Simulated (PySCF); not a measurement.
## Frontier orbitals and the lowest excitations

Compound: C4H6ClFSi.
Structure used (GFN2-xTB), in Å, numbered top down from 1:
```
atom  x, y, z in Å
C1     1.717    1.163    0.241
C2     0.550    0.544    0.237
Si3   -1.237    0.871   -0.295
C4    -1.044   -1.054   -0.263
Cl5   -0.777   -1.641   -1.926
C6     0.288   -0.922    0.495
F7     1.286   -1.771    0.096
H8     1.803    2.208   -0.007
H9     2.632    0.645    0.485
H10   -1.492    1.431   -1.612
H11   -2.104    1.376    0.769
H12   -1.759   -1.732    0.197
H13    0.132   -1.116    1.565
```

Computed with TDDFT PBE0/def2-SVPD, vertical, gas phase, core orbitals frozen in the response (PySCF).

Kohn–Sham orbitals with the atoms that hold most of them (Löwdin shares over 4%, at most four atoms; ? is withheld):

```
orbital  ε (eV)                             atoms
 HOMO-3   -8.73   C2 28%, Si3 17%, F7 12%, C1 10%
 HOMO-2   -8.53    Cl5 68%, C4 11%, C6 6%, H12 4%
 HOMO-1   -8.13     C1 33%, C2 33%, Si3 6%, C6 6%
   HOMO   -7.85                                 ?
   LUMO       ?                                 ?
 LUMO+1   -0.33  Si3 40%, H11 11%, H10 11%, C4 9%
 LUMO+2    0.38  Cl5 25%, Si3 20%, C4 18%, H11 6%
```

**Question.** Give the leading atoms of the LUMO.

**Answer.** C1 (bonded to C and 2 H) 26%; C2 (bonded to 2 C and Si) 22%; Si3 (bonded to 2 C and 2 H) 10%; C6 (bonded to 2 C, F and H) 8%. By element: carbon 57% or more, silicon 10%.

**Question.** Give the leading atoms of the HOMO.

**Answer.** Cl5 (bonded to C) 50%; C4 (bonded to C, Cl, Si and H) 20%; Si3 (bonded to 2 C and 2 H) 12%; C2 (bonded to 2 C and Si) 4%. By element: chlorine 50%, carbon 24% or more, silicon 12%.

**Question.** What is the LUMO energy, and the HOMO–LUMO gap?

**Answer.** ε(LUMO) = -1.19 eV; the gap is 6.66 eV (0.2447 hartree).

**Question.** How does S1 compare with the orbital gap of 6.66 eV?

**Answer.** S1 is at 5.41 eV (f = 0.0066), 1.24 eV below the gap, made of HOMO→LUMO (93%). 

**Question.** Give energy, strength and leading configuration of S1, S6 and S8, and follow the Löwdin shares of the leading atoms from the occupied to the empty orbital.

**Answer.** 
- S1 (5.41 eV, f 0.0066), HOMO→LUMO (93%): Cl5 50% → at most 9%, C4 20% → at most 9%, C1 at most 5% → 26%, C2 4% → 22%
- S6 (6.59 eV, f 0.057), HOMO-1→LUMO+1 (79%): C1 33% → at most 10%, C2 33% → at most 10%, Si3 6% → 40%, H11 at most 6% → 11%
- S8 (7.04 eV, f 0.0013), HOMO-2→LUMO+1 (89%): Cl5 68% → at most 10%, C4 11% → 9%, Si3 at most 5% → 40%, H11 at most 5% → 11%

Löwdin shares depend on the basis, the more so with diffuse functions.

One conformer stands for the species.

Time and hardware: the TDDFT PBE0/def2-SVPD run behind this (13 atoms in its input) took 63 s (wall time) on one thread of Arm Neoverse N1, with a peak memory of 0.82 GiB. The host was shared with other jobs.
